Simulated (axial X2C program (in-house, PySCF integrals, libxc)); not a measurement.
**Spin–orbit effects down a group: molecules with P (ions), MP2**

All values come from calculations with an axial X2C code built on PySCF integrals, spin-free (one-electron X2C) or two-component (2c: spin–orbit coupling with atomic mean-field Coulomb and Gaunt terms, which also bring small scalar terms), in Dyall basis sets with cores contracted in-house; open shells are unrestricted.

Basis sets: Cs dyall-cv3z, Fr dyall-cv3z, H dyall-v3z, K dyall-cv3z, Li dyall-cv3z, Na dyall-cv3z, P dyall-v3z, Rb dyall-cv3z. Frozen shells (counts by l): PH⁺ P 2s1p, H none, 5 electrons correlated; LiP⁺ P 2s1p, Li 1s, 5 electrons correlated; NaP⁺ P 2s1p, Na 1s, 13 electrons correlated; KP⁺ K 2s1p, P 2s1p, 13 electrons correlated; RbP⁺ Rb 3s2p1d, P 2s1p, 13 electrons correlated; CsP⁺ Cs 4s3p2d, P 2s1p, 13 electrons correlated; FrP⁺ Fr 5s4p3d1f, P 2s1p, 13 electrons correlated. Where the outer core of a metal is frozen, bonds come out longer and ionisation energies lower. Frozen cores can differ along the series, which adds to the trend.

| molecule | spin-free state | Re (Å) | ωe (cm⁻¹) | De (eV) | 2c state | Re 2c (Å) | ωe 2c (cm⁻¹) | De 2c (eV) |
| --- | --- | --- | --- | --- | --- | --- | --- | --- |
| PH⁺ | M_S = 1/2, Λ = 1 | 1.423 | 2446.6 | 3.20 | Ω = 1/2 | 1.423 | 2446.1 | 3.23 |
| LiP⁺ | ? | ? | ? | ? | ? | ? | ? | ? |
| NaP⁺ | M_S = 3/2, Λ = 0 | 3.055 | 127.8 | 0.23 | Ω = 3/2 | 3.055 | 127.8 | 0.23 |
| KP⁺ | M_S = 3/2, Λ = 0 | 3.495 | 86.0 | 0.14 | Ω = 3/2 | 3.495 | 86.0 | 0.14 |
| RbP⁺ | M_S = 3/2, Λ = 0 | 3.669 | 68.7 | 0.12 | Ω = 3/2 | 3.670 | 68.7 | 0.12 |
| CsP⁺ | M_S = 3/2, Λ = 0 | 3.883 | 59.1 | 0.11 | Ω = 3/2 | 3.883 | 59.1 | 0.11 |
| FrP⁺ | M_S = 3/2, Λ = 0 | 3.958 | 55.7 | 0.10 | Ω = 3/2 | 3.954 | 55.8 | 0.10 |

**Question.** Estimate the 2c Re and ωe of LiP⁺ as the mean of its neighbours in the table.

**Answer.** Re ≈ 2.239 Å, ωe ≈ 1287.0 cm⁻¹. The MP2 runs give the row below, so the estimate misses by -0.456 Å and 1047.0 cm⁻¹.

```
molecule   spin-free state  Re (Å)  ωe (cm⁻¹)  De (eV)  2c state  Re 2c (Å)  ωe 2c (cm⁻¹)  De 2c (eV)
    LiP⁺  M_S = 3/2, Λ = 0   2.695      240.0     0.37   Ω = 3/2      2.695         240.0        0.37
```

Fragments in 2c: P+ + H, P + Li+, P + Na+, K+ + P, Rb+ + P, Cs+ + P, Fr+ + P. Each entry is the lowest single determinant of a limited PBE0 search at one distance. De goes to single-determinant-based atoms at the same level (for ions the charge split of lowest energy) and is withheld (n/a) where an atom does not fit its ground term or J level. Main or longest-lived isotopes. One determinant is a doubtful description, or other states lie close, for LiP⁺, NaP⁺, KP⁺, RbP⁺, CsP⁺, FrP⁺; these need not be ground states, and all values refer to the states named. With several unpaired electrons the Ω given is that of one determinant, not necessarily of the lowest component. Some light 2c atoms are not at their ground J level, so De misses part of their lowering (0.04 eV or less).

Run times: 14 timed runs behind this (inputs of 2 atoms) took 0.65 to 18 s of wall time each (median 3 s), on one thread of various Arm Neoverse and Intel Xeon processors (where recorded). Some hosts were shared, so the times are rough.
